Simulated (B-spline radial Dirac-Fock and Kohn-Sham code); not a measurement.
## Radiative decay of the K hole in Mt⁴⁺

System: Mt⁴⁺ in the configuration [Rn] 5f14 6d5 (predicted ground configuration).

Calculated with an atomic code on a B-spline grid, using independent-particle rates on relativistic LDA orbitals of the hole state (multipoles up to L = 3, Coulomb Auger matrix elements, transition energies from Dirac-Fock).

| line | multipole | energy (eV) | rate (s⁻¹) | share (%) |
| --- | --- | --- | --- | --- |
| K-L1 | M1 | 141530.5 | 1.20e+15 | 0.446 |
| Kα2 | E1 | 142597.1 | 8.39e+16 | 31.3 |
| Kα1 | E1 | 151771.7 | 1.21e+17 | 45.2 |
| K-M1 | M1 | 167716.0 | 3.88e+14 | 0.144 |
| Kβ3 | E1 | 168214.2 | 1.40e+16 | 5.23 |
| Kβ1 | E1 | 170433.4 | 2.94e+16 | 10.9 |
| Kβ5'' | E2 | 171190.5 | 7.20e+14 | 0.268 |
| Kβ5' | E2 | 171579.4 | 7.26e+14 | 0.270 |
| K-N1 | M1 | 174576.6 | 1.20e+14 | 0.0446 |
| Kβ2'' | E1 | 174815.2 | 3.63e+15 | 1.35 |
| Kβ2' | E1 | 175444.8 | 8.28e+15 | 3.08 |
| K-N4 | E2 | 175813.2 | 2.38e+14 | 0.0888 |
| K-N5 | E2 | 175918.0 | 2.43e+14 | 0.0906 |
| K-O2 | E1 | 176718.5 | 1.01e+15 | 0.377 |
| K-O3 | E1 | 176891.6 | 2.31e+15 | 0.861 |
| K-O4 | E2 | 177046.5 | 6.22e+13 | 0.0232 |
| K-O5 | E2 | 177071.8 | 6.28e+13 | 0.0234 |
| K-P2 | E1 | 177228.7 | 2.14e+14 | 0.0796 |
| K-P3 | E1 | 177264.2 | 4.42e+14 | 0.165 |

The listed lines hold 100.0 % of the radiative rate. The radiative width is 177 eV in the length form and 181 eV in the velocity form; the two differ because the transition energies are not eigenvalue differences of the potential that gave the orbitals. Kα2/Kα1 is 0.691 and Kβ/Kα is 0.302.
